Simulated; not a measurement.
Cost and result up the ladder for Al(NMe3)H3 (C₃H₁₂AlN) (17 atoms). The state is a singlet with charge 0. Geometry: PBE-D4/def2-SVP.

```csv
atom,x (Å),y (Å),z (Å)
Al1,0.565,1.862,-0.050
C2,0.662,-0.879,-1.069
C3,0.305,-0.705,1.328
C4,-1.507,-0.198,-0.210
N5,-0.044,-0.145,0.004
H6,0.365,-1.952,-1.079
H7,1.754,-0.802,-0.908
H8,0.418,-0.422,-2.048
H9,1.397,-0.622,1.485
H10,-0.209,-0.125,2.118
H11,0.002,-1.774,1.399
H12,-2.014,0.388,0.580
H13,-1.750,0.253,-1.192
H14,-1.875,-1.248,-0.185
H15,0.074,2.255,-1.542
H16,2.156,1.670,0.180
H17,-0.299,2.442,1.191
```

The program on 4 threads of Arm Neoverse N1 on a shared host. Times are rough, and most runs start from the orbitals of an earlier one. ωB97M-V/def2-TZVP serves as the yardstick here, not as an exact answer. Differences are given only for rows in sets of like size (and for xTB, whose basis is part of the method), since another set adds its own error. Binding counts from free atoms at the same level (Al doublet, C triplet, N quartet, H doublet; other spins of the atoms weren't run), without zero-point energy or a counterpoise term.

Correlated methods freeze 9 core orbitals. The rows differ in basis, and correlated rows in double-zeta sets carry the largest basis error. Another isomer (singlet) lies 1.78 eV lower at PBE0-D4/def2-TZVP; other spin states weren't run for this one.

Correlated methods converge slowly with the basis, most of all in double-zeta sets.

| level | functions | wall time | binding energy per atom (eV) | difference from ωB97M-V/def2-TZVP (eV) |
| --- | --- | --- | --- | --- |
| PBE-D4/def2-SVP | 134 | 2.3 s | 3.65 | – |
| LDA (SPW92)/def2-TZVP | 233 | 2.6 s | 4.04 | 0.44 |
| PBE0-D4/def2-SVP | 134 | 2.9 s | 3.61 | – |
| MP2/def2-TZVP | 233 | 5.5 s | 3.46 | -0.13 |
| PBE-D4/def2-TZVP (with forces) | 233 | 5.5 s | 3.62 | 0.02 |
| PBE0-D4/def2-TZVP | 233 | 6 s | 3.58 | -0.01 |
| r2SCAN-D4/def2-TZVP | 233 | 9 s | 3.58 | -0.01 |
| r2SCAN0-D4/def2-TZVP | 233 | 10 s | 3.55 | -0.05 |
| ωB97M-V/def2-TZVP | 233 | 18 s | 3.59 | 0.00 |
| CCSD(T)/def2-SVP | 134 | 23 s | 3.44 | – |
